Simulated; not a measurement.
Born–Oppenheimer molecular dynamics of GaH2OS (5 atoms, charge 0, multiplicity 2). It starts at the highest image of a converged band. Of that band: Neighbouring images differ by up to 1.5 eV, so the band resolves the path poorly. A vibrational analysis at the climbing image gives one clearly imaginary mode, 85i cm⁻¹: a first-order saddle point.

Computed with UKS B3LYP/def2-SVPD.

- ensemble: NVE (velocity Verlet)
- time step: 0.5 fs
- steps asked: 200
- starting velocities drawn for: 100 K
- seed: 5207

First frame:

```xyz
5
Properties=species:S:1:pos:R:3
O -0.775 -0.039 -0.673
S -0.789 0.324 1.039
Ga 1.377 0.909 -0.483
H -0.895 -0.995 -0.769
H 1.082 -0.199 0.886
```

(1) What does the run give?

(2) What happens to the structure?

(3) How do temperature and energy run in time?

## Answers

(1) The run went to its last step.

```yaml
steps_done: 200
time_covered: 100 fs
mean_temperature_over_the_second_half: 51 K
spread_of_the_potential_energy_over_the_second_half: 0.9 meV per atom
mean_potential_energy_of_the_second_half_above_the_start: 3.8 meV per atom
```

The conserved energy stayed within 0.03 meV per atom of its start (net change 0.013 meV per atom), so the integration is sound. The temperature averaged 0.51 of the 100 K drawn at the start: a run that starts near a minimum puts about half its kinetic energy into the potential. A run of 0.1 ps of so small a system gives no equilibrium averages.

(2) The step under study would form S2–H5 and break Ga3–H5. These pairs go: S2–H5 1.95 → 2.03 Å, Ga3–H5 1.79 → 1.82 Å. In the last frame they stand as before the step (other bonds may differ from the relaxed reactants and products). It ends as one piece, GaH2OS. Pairs count as bonded within 1.25 times the sum of covalent radii (0.12 Å more for H–H). This is one draw of velocities; another would differ in detail.

(3) 
```tsv
time (fs)	T (K)	potential energy less start (eV)	conserved less start (meV/atom)
0.0	100	0.000	0.00
3.0	69	0.012	0.02
6.0	29	0.028	0.03
9.0	41	0.023	0.01
12.0	73	0.010	0.01
15.0	75	0.010	0.01
18.0	44	0.022	0.01
21.0	16	0.033	0.02
24.0	29	0.028	0.02
27.0	69	0.012	0.00
30.0	69	0.012	0.01
33.0	33	0.026	0.03
36.0	30	0.027	0.02
39.0	55	0.018	0.01
42.0	62	0.015	0.02
45.0	55	0.018	0.01
48.0	44	0.022	0.01
51.0	41	0.023	0.02
54.0	57	0.017	0.01
57.0	67	0.013	0.01
60.0	48	0.020	0.02
63.0	38	0.024	0.02
66.0	54	0.018	0.01
69.0	55	0.018	0.01
72.0	42	0.023	0.02
75.0	37	0.025	0.01
78.0	37	0.024	0.02
81.0	45	0.021	0.02
84.0	59	0.016	0.01
87.0	51	0.019	0.01
90.0	35	0.025	0.03
93.0	55	0.017	0.01
96.0	79	0.008	0.01
99.0	69	0.012	0.02
```

The run took 14 min on 2 threads of Arm Neoverse V1, on a shared host, peak memory 0.3 GiB.
